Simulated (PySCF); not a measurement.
Compound: C3H7PSi.
Structure used (PBE0-D3(BJ)/def2-SVP), in Å, numbered top down from 1:
```xyz
12
C3H7PSi angstrom
C      2.5087    0.3924   -0.2837
C      1.1478    0.0816    0.1101
C      0.0041   -0.1797    0.4442
Si    -1.7216   -0.5512    0.9037
P     -3.2296    0.2411   -0.5902
H      2.5242    1.0247   -1.1853
H      3.0366    0.9323    0.5180
H      3.0749   -0.5257   -0.5034
H     -1.9152   -2.0289    0.9954
H     -2.0381    0.0607    2.2284
H     -2.5043   -0.2605   -1.7136
H     -2.6126    1.5284   -0.6536
```

Jobs on this species (12 atoms, 54 electrons) with PySCF (density fitting). Hardware of each: one thread of an Arm Neoverse V2, shared host. The host was shared with other jobs, so the times are rough. Peak memory is the resident size of the whole Python process, interpreter and libraries included.

| level and settings | work | basis functions | SCF cycles | wall time | peak memory |
| --- | --- | --- | --- | --- | --- |
| delta-SCF UKS SCAN, pcX-2 on the ionised atom, pcseg-1 elsewhere, spin-free X2C | ΔSCF core ionisation, 7 holes | 155 | ? | ? | ? |
| delta-SCF UKS HF, pcX-2 on the ionised atom, pcseg-1 elsewhere, spin-free X2C | ΔSCF core ionisation, 7 holes | 155 | ? | ? | ? |
| delta-SCF UKS SCAN, def2-TZVP on the ionised atom, pcseg-1 elsewhere, spin-free X2C | ΔSCF core ionisation, 7 holes | 132 | 112 | 32 s | 0.50 GiB |
| delta-SCF UKS PBE0, pcX-2 on the ionised atom, pcseg-1 elsewhere, spin-free X2C | ΔSCF core ionisation, 7 holes | 155 | 98 | 43 s | 0.64 GiB |
| delta-SCF UKS PBE, pcX-2 on the ionised atom, pcseg-1 elsewhere, spin-free X2C | ΔSCF core ionisation, 7 holes | 155 | 110 | 22 s | 0.50 GiB |
| delta-SCF UKS SCAN, pcX-2 on the ionised atom, pcseg-1 elsewhere, non-relativistic | ΔSCF core ionisation, 7 holes | 155 | 113 | 34 s | 0.57 GiB |
| delta-SCF UKS B3LYP, pcX-2 on the ionised atom, pcseg-1 elsewhere, spin-free X2C | ΔSCF core ionisation, 7 holes | 155 | 98 | 44 s | 0.64 GiB |
| delta-SCF UKS SCAN, pcX-1 on the ionised atom, pcseg-1 elsewhere, spin-free X2C | ΔSCF core ionisation, 7 holes | 135 | 111 | 28 s | 0.50 GiB |
| PBE0-D3(BJ)/def2-SVP, grid level 1 | geometry optimisation from a GFN2-xTB start shaken at random | 113 | 33 | 20 s | 0.46 GiB |

**Question.** Fill in the missing figures.

**Answer.** 
- delta-SCF UKS SCAN, pcX-2 on the ionised atom, pcseg-1 elsewhere, spin-free X2C; ΔSCF core ionisation, 7 holes: 35 s, 0.55 GiB, 115 SCF cycles
- delta-SCF UKS HF, pcX-2 on the ionised atom, pcseg-1 elsewhere, spin-free X2C; ΔSCF core ionisation, 7 holes: 30 s, 0.59 GiB, 107 SCF cycles

**Question.** What do all jobs in the table cost together?

**Answer.** About 4.8 min; the longest takes about 15 % of that, and about 2.2 times as long as the shortest.
